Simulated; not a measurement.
Saddle point of CH13FOSi4Zn, closed shell (CH₁₂OSi₄Zn ([CH3][Zn][O][Si]([SiH3])([SiH3])[SiH3]) + HF → ZnSi₄H₉OF ([F][Zn][O][Si]([SiH3])([SiH3])[SiH3]) + CH₄; bonds formed: Zn1–F9, C2–H8; bonds broken: Zn1–C2, H8–F9), PBE0-D4/def2-TZVP structure:

| atom | x (Å) | y (Å) | z (Å) |
| --- | --- | --- | --- |
| Zn1 | -0.8288 | 0.7679 | 1.7196 |
| C2 | -1.6489 | 1.0885 | 3.6296 |
| O3 | 0.3872 | -0.0895 | 0.7496 |
| Si4 | 0.7018 | -0.4523 | -0.8148 |
| Si5 | -0.6914 | 0.6832 | -2.3306 |
| Si6 | 0.3972 | -2.7478 | -1.2033 |
| Si7 | 2.9196 | 0.0923 | -1.3537 |
| H8 | -2.1079 | 1.7542 | 2.5044 |
| F9 | -2.2587 | 2.1418 | 1.3706 |
| H10 | -1.9333 | 0.0589 | 3.8579 |
| H11 | -0.7208 | 1.3444 | 4.1463 |
| H12 | -2.4206 | 1.7173 | 4.0874 |
| H13 | -0.3863 | 0.2431 | -3.7200 |
| H14 | -0.5015 | 2.1587 | -2.2485 |
| H15 | -2.1252 | 0.3896 | -2.0475 |
| H16 | 0.6892 | -3.0658 | -2.6290 |
| H17 | -1.0090 | -3.1515 | -0.9150 |
| H18 | 1.2935 | -3.5724 | -0.3454 |
| H19 | 3.1838 | -0.2646 | -2.7761 |
| H20 | 3.1714 | 1.5512 | -1.1838 |
| H21 | 3.8884 | -0.6471 | -0.4975 |

Energies are electronic, without zero-point energy. Barriers and step energies count from the start structure reached by relaxing down the imaginary mode; all methods use the PBE0-D4 structures, on which another method's saddle can fall below an end. Computed with an electronic-structure code (basis: def2-TZVPP, with def2-QZVPP for the basis limit); correlated methods freeze the cores. The 3s and 3p shells of Cu and Zn are frozen; filled d shells are correlated. B3LYP uses VWN-RPA correlation. Extrapolation: Hartree–Fock as exp(−7.88 √X), correlation as X^−2.97.

```tsv
method	barrier (kcal/mol)	step energy (kcal/mol)
SPW92	17.11	-3.40
PBE-D4	20.51	-8.22
BLYP-D4	23.24	-10.64
r2SCAN-D4	20.11	-10.88
B97M-V	23.39	-12.63
PBE0-D4	21.62	-9.05
B3LYP-D4	23.82	-10.93
r2SCAN0-D4	?	-10.70
BHLYP-D4	?	-12.55
CAM-B3LYP-D4	22.88	-11.46
wB97X-V	22.06	-12.18
wB97M-V	23.01	-10.16
B2PLYP	?	-11.87
PBE-QIDH	21.84	-10.53
RPA on PBE	22.88	-11.73
HF	27.15	-19.28
MP2	23.30	-9.92
CCSD	24.00	-12.16
CCSD(T)	22.99	-11.02
```

(1) Fill in the withheld barriers. (Judge from chemistry; the value comes from the calculation.)

No T1 diagnostic of these runs exceeds 0.016.

Answers

(1) The calculation gives: B2PLYP 23.09; BHLYP-D4 24.89; r2SCAN0-D4 21.29 kcal/mol. Each is the energy of the saddle less that of the start structure, by the same method.

For comparison, the barrier by CCSD(T) at an estimated basis limit (MP2 extrapolated from triple and quadruple zeta, plus CCSD(T) − MP2 in triple zeta) is 22.31 kcal/mol.

Labels in which every atom is bracketed show which atoms are joined, not bond orders.

For scale, one of the runs: CCSD(T)/def2-TZVPP, 507 basis functions, launched by `dft run in.yaml --threads 4 --pin off --events-out ev --progress --plain --max-ram 66560MiB --backend cuda --devices 0, --max-vram 37GiB`. Hardware: 4 CPU threads of an AMD EPYC 7R13 and a share of one NVIDIA H100, shared host. Wall time 82 s; peak host memory 1.4 GiB.
